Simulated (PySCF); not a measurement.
Compound: C6H6BF2N.
Numbering: `[NH2:1][c:2]1[cH:3][cH:4][cH:5][c:6]([B:7]([F:8])[F:9])[cH:10]1`

Structure used (PBE0-D3(BJ)/def2-SVP), in Å, numbered top down from 1:
```xyz
16
C6H6BF2N angstrom
N      2.5863   -0.5358   -0.1776
C      1.3003   -0.0491   -0.0960
C      1.0433    1.3326   -0.1636
C     -0.2585    1.8215   -0.1298
C     -1.3406    0.9519   -0.0279
C     -1.1094   -0.4303    0.0445
B     -2.2955   -1.4121    0.1798
F     -2.1138   -2.7175    0.3044
F     -3.5481   -0.9883    0.1827
C      0.2024   -0.9168    0.0113
H      3.3351    0.1030    0.0521
H      2.7390   -1.4790    0.1526
H      1.8835    2.0279   -0.2476
H     -0.4249    2.9002   -0.1834
H     -2.3622    1.3364   -0.0020
H      0.3765   -1.9953    0.0668
```

NICS is the negative of the GIAO shielding at a point without a nucleus: at the ring centre (0) and 1 Å above and below it (1); zz is the component along the ring normal. Level: GIAO B97-2/pcSseg-1 (PySCF, non-relativistic, gas phase) on the PBE0-D3(BJ)/def2-SVP geometry, one conformer.

Ring bond lengths (Å): C2–C3 1.407, C3–C4 1.391, C4–C5 1.392, C5–C6 1.403, C6–C10 1.399, C10–C2 1.403.

Task: What do the NICS probes read (ppm)?

Result: 
```tsv
ring	type	NICS(0)	NICS(1), two faces	NICS(1)zz, two faces	rms pucker (Å)	centre to ring atoms, mean (Å)
C2–C3–C4–C5–C6–C10	6-membered carbocycle; formal bonds all aromatic	-8.0	-10.1 / -10.4	-24.3 / -24.8	0.00	1.40
```

Task: What can be read from them?

Result: 
- C2–C3–C4–C5–C6–C10: mean NICS(1)zz -24.6 ppm, shielded. The ring is flat and has no four-coordinate atom; by the NICS criterion it is aromatic.

Task: And the bond-length index? HOMA takes Krygowski's 1993 parameters.

Result: 
- C2–C3–C4–C5–C6–C10: HOMA 0.96 = 1 − EN − GEO, with mean bond length 1.399 Å, EN = α(Ropt − mean)² = 0.033 and GEO = α × variance = 0.009. The geometric and the magnetic index point the same way.

Task: Give the inner angles of the rings.

Result: 
- C2–C3–C4–C5–C6–C10: C2 117.9°, C3 121.0°, C4 120.7°, C5 119.4°, C6 119.7°, C10 121.3°; sum 720.0° against 720° for a flat convex ring.

Task: How do the values depend on the level or the medium?

Result: 
```csv
level,"NICS(0), C2–C3–C4–C5–C6–C10","mean NICS(1)zz, C2–C3–C4–C5–C6–C10"
"B97-2/pcSseg-1, gas",-8.0,-24.6
"PBE0/pcSseg-1, gas",-8.0,-24.7
```

The geometry is the same throughout.

The run took 54 s wall on an Arm Neoverse N1 with one thread (shared host), and the process peaked at 1.1 GiB of memory. This is the whole shielding run at B97-2/pcSseg-1, SCF included.
